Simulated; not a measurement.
Consider the cleavage of the Ga–P bond: `S[PH][GaH2]` + `C[SeH]` → `C[Se][GaH2]` + `PS`.

Gas-phase electronic energies from the program, PBE0-D4/def2-TZVP geometries. CBS: MP2 limit from def2 TZ/QZ plus the TZ coupled-cluster correction, frozen cores. This one scheme is used for every species. Functionals use def2-TZVPP. B3LYP here is the variant with VWN-RPA as its local correlation; programs differ in this. HSE06 is defined as in plane-wave codes. For Ga, Se outer-core shells are correlated without core-valence functions, which leaves a few kJ/mol of doubt a bond. Scalar relativity is left out up to krypton. Each species was taken in one conformer, which may not be the lowest. Close contacts that the SMILES don't draw, and that count in the energies: Ga···S 2.53 Å in `S[PH][GaH2]`.

```csv
level,ΔE (kJ/mol),difference from CCSD(T)/CBS
LDA (SPW92),-36.8,14.8
PBE-D4,-45.0,6.6
revPBE-D4,-45.6,6.0
r2SCAN-D4,-49.2,2.4
B97M-V,-47.4,4.2
PBE0-D4,-49.1,2.5
B3LYP-D4,-57.4,-5.8
r2SCANh-D4,-50.4,1.2
r2SCAN0-D4,-52.1,-0.5
HSE06-D4,-49.3,2.3
BHLYP-D4,-62.8,-11.2
CAM-B3LYP-D4,-58.9,-7.3
ωB97X-V,-55.8,-4.2
ωB97M-V,-52.5,-0.9
PBE-QIDH,-51.9,-0.3
PBE,-47.3,4.3
revPBE,-51.0,0.6
r2SCAN,-49.6,2.0
PBE0,-51.0,0.6
B3LYP,-61.2,-9.6
r2SCANh,-50.8,0.8
r2SCAN0,-52.6,-1.0
HSE06,-51.0,0.6
BHLYP,-66.5,-14.9
CAM-B3LYP,-60.8,-9.2
LC-ωPBE,-52.6,-1.0
RPA@PBE/def2-TZVPP,-48.5,3.1
HF/def2-SVP,-73.7,-22.1
MP2/def2-SVP,-52.1,-0.5
CCSD/def2-SVP,-53.0,-1.4
HF/def2-TZVPP,-80.9,-29.3
MP2/def2-TZVPP,-51.4,0.2
SCS-MP2/def2-TZVPP,-55.9,-4.3
CCSD/def2-TZVPP,-55.6,-4.0
CCSD(T)/def2-TZVPP,-50.7,0.9
HF/def2-QZVPP,-81.7,-30.1
SCS-MP2/def2-QZVPP,-56.9,-5.3
HF/CBS(def2),-81.8,-30.2
MP2/CBS(def2),-52.3,-0.7
CCSD/CBS(def2),-56.5,-4.9
CCSD(T)/CBS,-51.6,0
```

Largest T1 diagnostic among the species: 0.014.

From BLYP to BHLYP (50 % exact exchange), in def2-TZVPP and without D4, ΔE moves by −6.6 kJ/mol. In def2-TZVPP, CCSD(T) changes the Hartree–Fock value by +30.2 kJ/mol (the triples alone add +4.9 kJ/mol) and MP2 changes it by +29.5 kJ/mol. The D4 term adds +3.9 kJ/mol with B3LYP and +1.9 kJ/mol with PBE0; it sums over pairs of atoms, weighted by their polarisabilities, and B3LYP, whose exchange is more repulsive, gets the larger term.

CCSD(T)/CBS has its own doubt, a few kJ/mol and more with outer-core shells, so smaller differences from it don't rank the levels.

Wall-clock times of runs on species here (5 to 8 atoms): LC-wPBE/def2-TZVPP single point (3 runs), 1.1 to 1.9 s each on 2 to 4 threads; PBE-D4/def2-TZVPP single point (4 runs), 0.95 to 1.9 s each on 2 to 4 threads; B3LYP-D4/def2-TZVPP single point (4 runs), 1.5 to 3.5 s each on 2 to 4 threads; wB97X-V/def2-TZVPP single point (4 runs), 3.1 to 6 s each on 2 to 4 threads; MP2/def2-QZVPP single point (3 runs), 7.5 to 16 s each on 2 to 4 threads; CCSD(T)/def2-QZVPP single point, 47 s on 2 threads. They ran on AMD EPYC 9R45 or Arm Neoverse V1 (where recorded). Some hosts were shared, so the times are rough. The program was a development build.
